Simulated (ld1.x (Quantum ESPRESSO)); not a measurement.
## nickel: excitation energies, all-electron against PAW

nickel (Ni), PAW, made with ld1.x (Quantum ESPRESSO) 7.5 (PBEsol, scalar-relativistic). Core [Ne], reference 3s2 3p6 3d8 4s2 4p0. Waves: 3s (bound): rcut 1.10, rcutus 1.40 bohr; 4s (bound): rcut 1.10, rcutus 1.40 bohr; 3p (bound): rcut 1.40, rcutus 1.50 bohr; 4p (bound, empty): rcut 1.40, rcutus 1.50 bohr; 3d (bound): rcut 1.25, rcutus 1.35 bohr; 3d channel at 0.9 Ry: rcut 1.25, rcutus 1.35 bohr. Local part: all-electron potential smoothed inside 1.35 bohr (lloc = -1). Core correction: Bessel-smoothed model core inside 1.35 bohr. Augmentation charge: BESSEL, radius 0.90 bohr.

Energies are relative to the spin-unpolarised reference configuration 3s2 3p6 3d8 4s2 4p0; without spin polarisation the order of configurations can differ from experiment. Not all tests gave a result: test run stopped at test 6 of 7 (negative rho).

Its overlap operator is not positive definite in a basis up to 400 Ry (lowest eigenvalue s -0.16), so the file is unfit for use: the generalised eigenproblem breaks down once the basis is large enough, and its test numbers describe a broken file.

| valence configuration | charge | ΔE all-electron (eV) | error AE − PS (meV) |
| --- | --- | --- | --- |
| 3s2 3p6 3d8 4s1 4p0 | +1 | 9.337 | -1.0 |
| 3s2 3p6 3d8 4s0 4p0 | +2 | 26.597 | -3.3 |
| 3s2 3p6 3d7 4s0 4p0 | +3 | 64.034 | -4.4 |
| 3s2 3p6 3d8 4s0 4p1 | +1 | 15.049 | +2.5 |
| 3s2 3p6 3d9 4s0 4p0 | +1 | 6.264 | -3.4 |

Levels in the configuration 3s2 3p6 3d8 4s1 4p0:

```tsv
level	all-electron (eV)	pseudo (eV)
3s	-119.891	-119.890
3p	-80.382	-80.381
3d	-17.954	-17.953
4s	-13.176	-13.177
```

The ghost test of this file was not conclusive.

The run behind this took 2 s of wall time on one thread (processor not recorded).
